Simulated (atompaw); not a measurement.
## Plane-wave convergence, PAW (atompaw) potential for zinc (Zn)

- Element: zinc
- Generator: atompaw 4.2.0.5
- Type: PAW
- Functional: LDA (PW92)
- Relativity: scalar-relativistic
- Frozen core: [Ne] 3s2
- Valence charge: 18
- Reference configuration: 3p6 3d10 4s2 4p0
- Partial waves: 4s (bound): rc 2.05 bohr; 4s channel at 0.25 Ry: rc 2.05 bohr; 3p (bound): rc 1.15 bohr; 4p (bound, empty): rc 2.05 bohr; 3d (bound): rc 1.60 bohr; 3d channel at -0.15 Ry: rc 1.60 bohr
- Local potential: vpsmatchnc scheme with l = 3 at -0.5 Ry, radius 1.35 bohr
- Core correction: smooth core density matched at 1.25 bohr
- Augmentation charge: besselshape compensation charge, radius 1.95 bohr; PAW radius 2.05 bohr; waves and projectors: modrrkj vanderbiltortho

The pseudo-atom Hamiltonian at the reference potential is diagonalised in spherical Bessel functions j_l(qr) that vanish at 20 bohr, with q² up to the cutoff. All-electron valence levels (Ry): 4s -0.4571, 3p -6.1197, 4p -0.0904, 3d -0.7662.

**Question.** How do the lowest levels (Ry) of each channel move with the cutoff, and are there ghosts?

**Answer.**

| cutoff (Ry) | s #1 | s #2 | p #1 | p #2 | p #3 | d #1 | d #2 | f #1 | Σ f·Δε (mRy) |
| --- | --- | --- | --- | --- | --- | --- | --- | --- | --- |
| 8 | -0.4563 | 0.0080 | -0.1769 | 0.0384 | 0.1323 | 0.0669 | 0.1478 | 0.1153 | 43990.2 |
| 18 | -0.4572 | 0.0078 | -0.9507 | -0.0733 | 0.0536 | -0.5242 | 0.0689 | 0.1153 | 33434.4 |
| 40 | -1.8012 | -0.4571 | -6.0512 | -0.0903 | 0.0508 | -0.7651 | 0.0685 | 0.1153 | 423.1 |
| 60 | -1.8451 | -0.4571 | -6.1167 | -0.0904 | 0.0508 | -0.7660 | 0.0685 | 0.1153 | 20.4 |
| 110 | -1.8823 | -0.4571 | -6.1196 | -0.0904 | 0.0508 | -0.7662 | 0.0685 | 0.1153 | 1.5 |
| 180 | -1.8837 | -0.4571 | -6.1197 | -0.0904 | 0.0508 | -0.7662 | 0.0685 | 0.1153 | 0.3 |
| 400 | -1.8839 | -0.4571 | -6.1197 | -0.0904 | 0.0508 | -0.7662 | 0.0685 | 0.1153 | 0.0 |

Result: ghost state, extra bound levels that the all-electron valence spectrum of the same l lacks: s at -25.6 eV (a true bound ghost makes a file unfit for plane-wave use); 10 mRy is reached at 80 Ry and 1 mRy at 140 Ry.

Cost: the atompaw run behind this took 19 s of wall time on one thread (processor not recorded).
